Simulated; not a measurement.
`[CH3][GaH][CH2]S` + H₂ → `S[CH2][GaH2]` + CH₄ at 600 K and 1 bar (hydrogenolysis of a Ga–C bond).

Isolated molecules relaxed with PBE0-D4/def2-TZVP; ΔE leaves out vibrations. CCSD(T)/CBS adds triple-zeta CCSD(T) − MP2 to the extrapolated MP2 energy (def2 sets, frozen cores). This one scheme is used for every species. For Ga outer-core shells are correlated without core-valence functions, which leaves a few kJ/mol of doubt a bond. Scalar relativity is left out up to krypton. Each species was taken in one conformer, which may not be the lowest. Close contacts that the SMILES don't draw, and that count in the energies: S···Ga 2.67 Å in `[CH3][GaH][CH2]S`; Ga···S 2.62 Å in `S[CH2][GaH2]`.

```csv
species,CCSD(T)/CBS energy (Eh),H − E (kJ/mol),S (J/(mol·K))
`[CH3][GaH][CH2]S`,-2402.02953,271.5,457.6
H₂,-1.17544,43.9,150.8
`S[CH2][GaH2]`,-2362.75499,179.5,384.3
CH₄,-40.46206,140.4,215.7
```

H − E and S are ideal-gas, rigid-rotor, harmonic terms from PBE0-D4/def2-TZVP, for one conformer and one mirror image of each species. For small species the MP2-based limit differs from directly extrapolated CCSD(T) by up to some mEh (0.8 for H₂); such offsets cancel only in part. 1 Eh = 2625.50 kJ/mol, R = 8.31446 J/(mol·K).

Question: By hand: ΔE, ΔH, ΔS and ΔG.

Answer: ΔE = (-2362.75499) + (-40.46206) − (-2402.02953) − (-1.17544) = -0.01208 Eh = -31.7 kJ/mol. Δ(H − E) = 179.5 + 140.4 − 271.5 − 43.9 = 4.5, so ΔH = -27.2 kJ/mol. ΔS = 384.3 + 215.7 − 457.6 − 150.8 = -8.4 J/(mol·K). ΔG = -27.2 − 600 × (-8.4)/1000 = -22.2 kJ/mol.

Question: By hand: the equilibrium constant, and the temperature at which ΔG would vanish if ΔH and ΔS stayed fixed.

Answer: log₁₀ K = −ΔG/(RT ln 10) = 1.9. ΔG = 0 at ΔH/ΔS = 3238 K, far beyond where these terms or the molecules hold.

The number of gas molecules stays the same, so ΔS is small and ΔH decides. A doubt of 5 kJ/mol in ΔE shifts log₁₀ K by 0.4 here. Other conformers and mirror images would add mixing entropy, several J/(mol·K) or more a flexible species. These are equilibria of isolated gas molecules and say nothing of rates. Largest T1 diagnostic: 0.013 (customary marks: 0.02 for closed shells, 0.045 for open ones).

Wall times of runs on species here (2 to 11 atoms): PBE0-D4/def2-TZVP relaxation (4 runs), 0.15 to 55 s each; PBE0-D4/def2-TZVP vibrational analysis (4 runs), 0.15 s to 2.6 min each. They ran on 2 to 4 threads of Arm Neoverse V1 or Arm Neoverse V2 (where recorded). Some hosts were shared with other jobs. The program was a development build.
